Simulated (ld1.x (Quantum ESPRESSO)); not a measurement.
# promethium (Pm): TM pseudisation with Wu–Cohen, fully relativistic reference atom.

Input for ld1.x (Quantum ESPRESSO) 7.5:

```
&input
   title='Pm', zed=61., rel=2, dft='WC', iswitch=3,
   config='[Xe] 4f4 5d1 6s2 6p0', rel_dist='average',
   nld=7, rlderiv=3.10, eminld=-5.0, emaxld=5.0, deld=0.02
 /
 &inputp
   pseudotype=2, tm=.true., lloc=-1, rcloc=2.30,
   nlcc=.true.,
   file_pseudopw='Pm.UPF', file_wfcaegen='ae.wfc', file_wfcncgen='nc.wfc', file_beta='beta', file_chi='chi'
 /
4
5S  1  0   2.00   0.00  1.50  1.50  0.0
5P  2  1   6.00   0.00  2.50  2.50  0.0
5D  3  2   1.00   0.00  2.85  2.85  0.0
4F  4  3   4.00   0.00  1.45  1.45  0.0
 &test
   configts(1)='4f4 5s2 5p6 5d1 6s2 6p0'
 /
```

Command:

```bash
ld1.x < Pm.in > Pm.out
```

Output (shortened: banner, matrices, multipoles, cross overlaps and the repeated all-electron block are left out):

```
Program LD1 v.7.5
     --------------------------- All-electron run ----------------------------

     Pm
     dirac relativistic calculation

     atomic number is 61.00
     dft =WC   lsd =0 sic =0 latt =0  beta=0.20 tr2=1.0E-14
     Exchange-correlation= WC
                           (   1   4  11   4   0   0   0)
     mesh =1259 r(mesh) = 100.89962 a.u. xmin = -7.00 dx = 0.01250
     1 Ry =  13.60569312 eV, c = 137.03599908

     n l j   nl                  e(Ry)          e(Ha)          e(eV)
     Spin orbit split results
     1 0 0.5 1S 1( 2.00)     -3306.1435     -1653.0717    -44982.3736
     2 0 0.5 2S 1( 2.00)      -537.6898      -268.8449     -7315.6428
     2 1 0.5 2P 1( 2.00)      -509.2480      -254.6240     -6928.6724
     2 1 1.5 2P 1( 4.00)      -468.0692      -234.0346     -6368.4061
     3 0 0.5 3S 1( 2.00)      -117.6806       -58.8403     -1601.1261
     3 1 0.5 3P 1( 2.00)      -105.4814       -52.7407     -1435.1482
     3 1 1.5 3P 1( 4.00)       -97.2046       -48.6023     -1322.5366
     4 0 0.5 4S 1( 2.00)       -23.7909       -11.8954      -323.6910
     4 1 0.5 4P 1( 2.00)       -19.1456        -9.5728      -260.4898
     4 1 1.5 4P 1( 4.00)       -17.3267        -8.6634      -235.7418
     3 2 1.5 3D 1( 4.00)       -75.9799       -37.9899     -1033.7587
     3 2 2.5 3D 1( 6.00)       -74.1867       -37.0933     -1009.3615
     5 0 0.5 5S 1( 2.00)        -3.3186        -1.6593       -45.1512
     5 1 0.5 5P 1( 2.00)        -2.0423        -1.0212       -27.7871
     5 1 1.5 5P 1( 4.00)        -1.7839        -0.8919       -24.2708
     4 2 1.5 4D 1( 4.00)        -9.6778        -4.8389      -131.6733
     4 2 2.5 4D 1( 6.00)        -9.3529        -4.6765      -127.2531
     4 3 2.5 4F 1( 1.71)        -0.5721        -0.2860        -7.7833
     4 3 3.5 4F 1( 2.29)        -0.5337        -0.2668        -7.2608
     5 2 1.5 5D 1( 0.40)        -0.2202        -0.1101        -2.9955
     5 2 2.5 5D 1( 0.60)        -0.2027        -0.1013        -2.7579
     6 0 0.5 6S 1( 2.00)        -0.2913        -0.1456        -3.9628
     6 1 0.5 6P 1( 0.00)        -0.1077        -0.0538        -1.4653
     6 1 1.5 6P 1( 0.00)        -0.0915        -0.0458        -1.2452
     Averaged results
     1 0     1S 1( 2.00)     -3306.1435     -1653.0717    -44982.3736
     2 0     2S 1( 2.00)      -537.6898      -268.8449     -7315.6428
     2 1     2P 1( 6.00)      -481.7955      -240.8977     -6555.1615
     3 0     3S 1( 2.00)      -117.6806       -58.8403     -1601.1261
     3 1     3P 1( 6.00)       -99.9636       -49.9818     -1360.0738
     4 0     4S 1( 2.00)       -23.7909       -11.8954      -323.6910
     4 1     4P 1( 6.00)       -17.9330        -8.9665      -243.9911
     3 2     3D 1(10.00)       -74.9040       -37.4520     -1019.1204
     5 0     5S 1( 2.00)        -3.3186        -1.6593       -45.1512
     5 1     5P 1( 6.00)        -1.8700        -0.9350       -25.4429
     4 2     4D 1(10.00)        -9.4829        -4.7414      -129.0212
     4 3     4F 1( 4.00)        -0.5501        -0.2751        -7.4847
     5 2     5D 1( 1.00)        -0.2097        -0.1048        -2.8529
     6 0     6S 1( 2.00)        -0.2913        -0.1456        -3.9628
     6 1     6P 1( 0.00)        -0.0969        -0.0485        -1.3186

     final scf error:  2.7E-15 reached in  35 iterations

     Etot =  -20052.258381 Ry,  -10026.129191 Ha, -272824.873957 eV

     Ekin =   21685.509169 Ry,   10842.754584 Ha,  295046.382967 eV
     Encl =  -49041.677332 Ry,  -24520.838666 Ha, -667246.012012 eV
     Eh   =    7760.758345 Ry,    3880.379173 Ha,  105590.496445 eV
     Exc  =    -456.848563 Ry,    -228.424282 Ha,   -6215.741356 eV

     normalization and overlap integrals

     s(1S/1S) =  1.000000  <r> =   0.0232  <r2> =    0.0007  r(max) =   0.0148
     s(2S/2S) =  1.000000  <r> =   0.0985  <r2> =    0.0115  r(max) =   0.0843
     s(2P/2P) =  1.000000  <r> =   0.0824  <r2> =    0.0084  r(max) =   0.0640
     s(2P/2P) =  1.000000  <r> =   0.0890  <r2> =    0.0096  r(max) =   0.0690
     s(3S/3S) =  1.000000  <r> =   0.2602  <r2> =    0.0775  r(max) =   0.2379
     s(3P/3P) =  1.000000  <r> =   0.2499  <r2> =    0.0726  r(max) =   0.2263
     s(3P/3P) =  1.000000  <r> =   0.2625  <r2> =    0.0799  r(max) =   0.2379
     s(4S/4S) =  1.000000  <r> =   0.5920  <r2> =    0.3957  r(max) =   0.5497
     s(4P/4P) =  1.000000  <r> =   0.6069  <r2> =    0.4191  r(max) =   0.5566
     s(4P/4P) =  1.000000  <r> =   0.6352  <r2> =    0.4589  r(max) =   0.5852
     s(3D/3D) =  1.000000  <r> =   0.2340  <r2> =    0.0645  r(max) =   0.1900
     s(3D/3D) =  1.000000  <r> =   0.2379  <r2> =    0.0666  r(max) =   0.1924
     s(5S/5S) =  1.000000  <r> =   1.4169  <r2> =    2.2576  r(max) =   1.2701
     s(5P/5P) =  1.000000  <r> =   1.5898  <r2> =    2.8685  r(max) =   1.3863
     s(5P/5P) =  1.000000  <r> =   1.6795  <r2> =    3.2043  r(max) =   1.4574
     s(4D/4D) =  1.000000  <r> =   0.6792  <r2> =    0.5352  r(max) =   0.6000
     s(4D/4D) =  1.000000  <r> =   0.6892  <r2> =    0.5510  r(max) =   0.6075
     s(4F/4F) =  1.000000  <r> =   0.9534  <r2> =    1.1976  r(max) =   0.6229
     s(4F/4F) =  1.000000  <r> =   0.9656  <r2> =    1.2324  r(max) =   0.6307
     s(5D/5D) =  1.000000  <r> =   2.8193  <r2> =    9.7001  r(max) =   2.0170
     s(5D/5D) =  1.000000  <r> =   2.9042  <r2> =   10.3135  r(max) =   2.0681
     s(6S/6S) =  1.000000  <r> =   4.1228  <r2> =   19.2594  r(max) =   3.5400
     s(6P/6P) =  1.000000  <r> =   5.4629  <r2> =   34.4117  r(max) =   4.4890
     s(6P/6P) =  1.000000  <r> =   5.8033  <r2> =   38.8838  r(max) =   4.7191

     ------------------------ End of All-electron run ------------------------

     --------------------- Generating NC pseudopotential ---------------------

      Generating local potential from pseudized AE potential:
      Matching radius rcloc =   2.3000

      Local pseudo, rcloc= 2.314 Estimated cut-off energy=     4.69 Ry

      Computing core charge for nlcc:

       r > 0.95 : true rho core
       r < 0.95 : rho core = a sin(br)/r    a=  25.65  b=   2.81

      Integrated core pseudo-charge :  13.21

     Fully relativistic calculation: |psi|^2

     Wfc 5S LC norm =  0.99975860 SC norm =  0.00024136 missing  0.00000004

     Wfc 5P LC norm =  0.99980796 SC norm =  0.00019197 missing  0.00000007

     Wfc 5P LC norm =  0.99982681 SC norm =  0.00017286 missing  0.00000032

     Wfc 5D LC norm =  0.99993488 SC norm =  0.00006507 missing  0.00000005

     Wfc 5D LC norm =  0.99993851 SC norm =  0.00005769 missing  0.00000380

     Wfc 4F LC norm =  0.99955967 SC norm =  0.00044033 missing  0.00000000

     Wfc 4F LC norm =  0.99956711 SC norm =  0.00043275 missing  0.00000014

      Wfc   5S  rcut= 1.513  Using Troullier-Martins method

      Wfc   5P  rcut= 2.495  Using Troullier-Martins method

      Wfc   5P  rcut= 2.495  Using Troullier-Martins method

      Wfc   5D  rcut= 2.827  Using Troullier-Martins method

      Wfc   5D  rcut= 2.827  Using Troullier-Martins method

      Wfc   4F  rcut= 1.439  Using Troullier-Martins method

      Wfc   4F  rcut= 1.439  Using Troullier-Martins method

     ------------------- End of pseudopotential generation -------------------

     Computing logarithmic derivative in   3.10463
     Computing logarithmic derivative in   3.10463
     Computing the partial wave expansion
     R is outside the sphere for l=    0 j= 0.50
     R is outside the sphere for l=    1 j= 0.50
     R is outside the sphere for l=    1 j= 1.50
     R is outside the sphere for l=    2 j= 1.50
     R is outside the sphere for l=    2 j= 2.50
     R is outside the sphere for l=    3 j= 2.50
     R is outside the sphere for l=    3 j= 3.50

     ---------------------- Testing the pseudopotential ----------------------

     Pm
     dirac relativistic calculation

     atomic number is 61.00   valence charge is 15.00
     dft =WC   lsd =0 sic =0 latt =0  beta=0.20 tr2=1.0E-14
     mesh =1259 r(mesh) = 100.89962 xmin = -7.00 dx = 0.01250

     n l  j  nl             e AE (Ry)       e PS (Ry)    De AE-PS (Ry)
     4 3 2.5 4F   1( 1.71)       -0.57206       -0.57203       -0.00002
     4 3 3.5 4F   1( 2.29)       -0.53366       -0.53367        0.00001
     1 0 0.5 5S   1( 2.00)       -3.31855       -3.31858        0.00003
     2 1 0.5 5P   1( 2.00)       -2.04232       -2.04232       -0.00000
     2 1 1.5 5P   1( 4.00)       -1.78387       -1.78387        0.00000
     3 2 1.5 5D   1( 0.40)       -0.22016       -0.22016       -0.00000
     3 2 2.5 5D   1( 0.60)       -0.20270       -0.20270        0.00000
     2 0 0.5 6S   1( 2.00)       -0.29126       -0.27807       -0.01320  !
     3 1 0.5 6P   1( 0.00)       -0.10770       -0.10339       -0.00431
     3 1 1.5 6P   1( 0.00)       -0.09152       -0.09123       -0.00029

     eps = 7.2E-16  iter = 22

     Etot =  -20052.258381 Ry,  -10026.129191 Ha, -272824.873957 eV
     Etotps =  -160.235632 Ry,     -80.117816 Ha,   -2180.116830 eV

     Ekin =     113.271999 Ry,      56.635999 Ha,    1541.144051 eV
     Encl =    -278.255597 Ry,    -139.127798 Ha,   -3785.860259 eV
     Ehrt =     118.078018 Ry,      59.039009 Ha,    1606.533272 eV
     Ecxc =     -45.580561 Ry,     -22.790280 Ha,    -620.155122 eV
     (Ecc =     -24.291713 Ry,     -12.145856 Ha,    -330.505590 eV)
     Epseu=     -67.749490 Ry,     -33.874745 Ha,    -921.778772 eV

     ---------------------- End of pseudopotential test ----------------------
```

A Bessel basis up to 400 Ry misses an occupied level by 0.05 Ry, so cutoffs and ghosts were not judged. ld1.x takes every shell without a wave as core, so the model core holds the 6s electrons as well and exchange and correlation see them twice. This cancels in the reference configuration, but the file is broken for other ones, and its errors say nothing about a proper core correction.

Generation and configuration tests took about 5.8 s on one core of a shared server CPU.
